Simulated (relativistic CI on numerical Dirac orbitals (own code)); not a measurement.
Ac XXXIII: q coefficients and field-shift factors

Calculated at this level of theory: Dirac-Coulomb-Breit CI, KLI orbitals optimised for each configuration, derivatives by finite differences, unscaled Slater integrals, QED left out (own radial code, finite nucleus).

Configuration list (outside the closed core [Ar] 3d10): 4s2.4p6.4d10.4f11, 4s2.4p6.4d10.4f10.5s, 4s2.4p6.4d9.4f12, 4s2.4p6.4d10.4f9.5s2, 4s2.4p6.4d8.4f13, 4s2.4p5.4d10.4f12, 4s.4p6.4d10.4f12, 4s2.4p4.4d10.4f13. Levels of other configurations are missing.

With x = (α/α₀)² − 1 an excitation energy changes as ω = ω₀ + qx; K = 2q/ω₀ is the relative enhancement. Terms are leading LS components, so labels can repeat. The field-shift factor is F = δν/δ⟨r²⟩ for the transition from the lowest level.

Lowest level 4s2.4p6.4d10.4f11 4I°_15/2.

```
                     Level  ω₀ (cm⁻¹)  q (cm⁻¹)        K  F (GHz/fm²)
 4s2.4p6.4d10.4f11 2G°_9/2    33403.5     -3468   -0.208        0.389
4s2.4p6.4d10.4f11 2H°_11/2    43320.0      3405    0.157         1.12
 4s2.4p6.4d10.4f11 2P°_3/2    52386.9     -1953  -0.0745        0.909
4s2.4p6.4d10.4f11 4I°_13/2    67999.4     68680     2.02         6.54
 4s2.4p6.4d10.4f11 2D°_5/2    87049.6     10200    0.234         2.51
 4s2.4p6.4d10.4f11 2H°_9/2    97128.8     70360     1.45         7.24
 4s2.4p6.4d10.4f11 4F°_7/2   103531.6     29100    0.562         4.34
4s2.4p6.4d10.4f11 4G°_11/2   106178.6     70120     1.32         7.44
 4s2.4p6.4d10.4f11 2G°_7/2   111328.7     53110    0.954         6.26
 4s2.4p6.4d10.4f11 4S°_3/2   113467.9     69090     1.22         7.46
4s2.4p6.4d10.4f11 2K°_15/2   119872.4     61560     1.03         7.09
 4s2.4p6.4d10.4f11 4G°_9/2   127817.2     70960     1.11         7.91
 4s2.4p6.4d10.4f11 2D°_5/2   138106.7     58870    0.853         7.22
```

At this charge energies of transitions that change n are usually good to better than 1 %, and those within a shell (Δn = 0) to a few per cent. Terms inside the open d or f shell come out 10 to 20 % too wide with unscaled integrals.
